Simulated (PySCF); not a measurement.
Species: C₃H₇ClSi.
Numbering: `[CH3:1][Si:2]1([Cl:3])[CH2:4][CH2:5]1` (hydrogens: H6, H7, H8 on C1; H9, H10 on C4; H11, H12 on C5)

Computed by this run: PBE0-D3(BJ)/def2-SVP geometry optimisation, gas phase (PySCF); density fitting, grid level 1; the optimiser is geomeTRIC in internal coordinates, started from a GFN2-xTB structure with every atom displaced at random (about 0.01 Å).

Step 1: E = -23606.4076 eV
```
atom  x, y, z in Å  |  force x, y, z in eV/Å
C1      1.7252   -0.7845   -0.3511    0.068  -0.111   0.251
Si2     0.2288   -0.1023    0.5264   -0.508   0.266   0.372
Cl3     0.3929    0.0259    2.6023    0.219  -0.123  -0.225
C4     -0.8961    1.2197   -0.1317    0.367  -0.192  -0.548
C5     -1.5244   -0.2046   -0.0586    0.286  -0.273  -0.210
H6      2.5377   -0.0615   -0.2270    0.206   0.153  -0.021
H7      2.0928   -1.7489    0.0474   -0.271   0.146  -0.048
H8      1.5263   -0.8852   -1.4269   -0.089  -0.031  -0.032
H9     -1.2563    1.9652    0.5802   -0.125  -0.002   0.127
H10    -0.7669    1.6464   -1.1415   -0.048  -0.082   0.214
H11    -1.6215   -0.7245   -1.0275   -0.199   0.236   0.120
H12    -2.3834   -0.3729    0.6023    0.094   0.012   0.000
```

Step 2: E = -23606.4566 eV
```
atom  x, y, z in Å  |  force x, y, z in eV/Å
C1      1.7292   -0.7688   -0.3284    0.149   0.083  -0.030
Si2     0.2245   -0.0946    0.5177   -0.201   0.120   0.191
Cl3     0.4676   -0.0041    2.5810    0.031  -0.048  -0.127
C4     -0.8949    1.2097   -0.1531    0.152   0.045  -0.011
C5     -1.5188   -0.2148   -0.0759    0.058  -0.160  -0.146
H6      2.5589   -0.0532   -0.2066   -0.016  -0.046  -0.018
H7      2.0534   -1.7342    0.0876   -0.090  -0.010  -0.008
H8      1.5290   -0.8834   -1.4040   -0.004  -0.032  -0.009
H9     -1.2544    1.9405    0.5804   -0.114   0.002  -0.036
H10    -0.7824    1.6422   -1.1556    0.017  -0.011   0.062
H11    -1.6966   -0.6846   -1.0528    0.012  -0.007   0.043
H12    -2.3602   -0.3818    0.6040    0.005   0.064   0.088
```

Step 3: E = -23606.4672 eV
```
atom  x, y, z in Å  |  force x, y, z in eV/Å
C1      1.7304   -0.7618   -0.3262    0.018   0.094  -0.104
Si2     0.2241   -0.0845    0.5194    0.010   0.110   0.169
Cl3     0.4916   -0.0232    2.5752    0.001  -0.024  -0.021
C4     -0.8948    1.2149   -0.1524    0.009   0.053   0.096
C5     -1.5104   -0.2165   -0.0766   -0.038  -0.114  -0.128
H6      2.5742   -0.0632   -0.2058   -0.031  -0.051   0.005
H7      2.0226   -1.7340    0.0931   -0.015  -0.047   0.012
H8      1.5276   -0.8807   -1.4015    0.015  -0.016   0.003
H9     -1.2951    1.9437    0.5633   -0.021  -0.021  -0.031
H10    -0.7755    1.6448   -1.1523    0.033   0.005  -0.042
H11    -1.6892   -0.6884   -1.0502   -0.010  -0.042  -0.010
H12    -2.3502   -0.3782    0.6081    0.028   0.052   0.051
```

Step 4: E = -23606.4730 eV
```
atom  x, y, z in Å  |  force x, y, z in eV/Å
C1      1.7285   -0.7532   -0.3281   -0.080   0.020  -0.075
Si2     0.2270   -0.0712    0.5279    0.095   0.054   0.079
Cl3     0.4999   -0.0354    2.5801   -0.001  -0.010   0.029
C4     -0.8934    1.2194   -0.1507   -0.082   0.008   0.050
C5     -1.5007   -0.2209   -0.0780   -0.046  -0.032  -0.098
H6      2.5858   -0.0747   -0.2069    0.008  -0.017   0.020
H7      1.9933   -1.7344    0.0902    0.028  -0.028   0.006
H8      1.5230   -0.8725   -1.4031    0.005   0.010   0.010
H9     -1.3259    1.9452    0.5482    0.012  -0.005  -0.005
H10    -0.7629    1.6455   -1.1512    0.040  -0.006  -0.039
H11    -1.6823   -0.7005   -1.0474   -0.004  -0.026  -0.006
H12    -2.3370   -0.3745    0.6132    0.026   0.031   0.028
```

Q: Estimate the geometry and energy of step 5. (The exact step hangs on the optimiser's Hessian estimate; all steps are aligned on step 4, rigid shifts and turns removed.)

A: E = -23606.4757 eV, largest force 0.098 eV/Å
```
atom  x, y, z in Å  |  force x, y, z in eV/Å
C1      1.7240   -0.7469   -0.3304   -0.067  -0.027  -0.017
Si2     0.2303   -0.0617    0.5375    0.063   0.013   0.025
Cl3     0.5003   -0.0426    2.5894    0.004  -0.002   0.029
C4     -0.8926    1.2209   -0.1505   -0.095  -0.023  -0.002
C5     -1.4939   -0.2246   -0.0788   -0.011   0.024  -0.048
H6      2.5918   -0.0834   -0.2052    0.017  -0.001   0.015
H7      1.9761   -1.7359    0.0801    0.027  -0.001  -0.007
H8      1.5141   -0.8580   -1.4050   -0.002   0.022   0.003
H9     -1.3440    1.9472    0.5353    0.020   0.005   0.002
H10    -0.7480    1.6410   -1.1525    0.033  -0.011  -0.011
H11    -1.6758   -0.7135   -1.0437   -0.005  -0.005   0.002
H12    -2.3270   -0.3695    0.6181    0.014   0.007   0.010
```

The energy changes by -0.0027 eV. The first-order estimate −F·Δx gives -0.0036 eV and the mean of the old and new forces, exact on a quadratic surface, -0.0025 eV. The step makes an angle of 73° with the force vector and moves no atom by more than 0.022 Å.

The cost below is that of the whole optimisation. The run took 44 s of wall time on an Arm Neoverse V2 with one thread, shared host with 96 logical CPUs at a one-minute load of 31, and the process peaked at 0.50 GiB of memory.
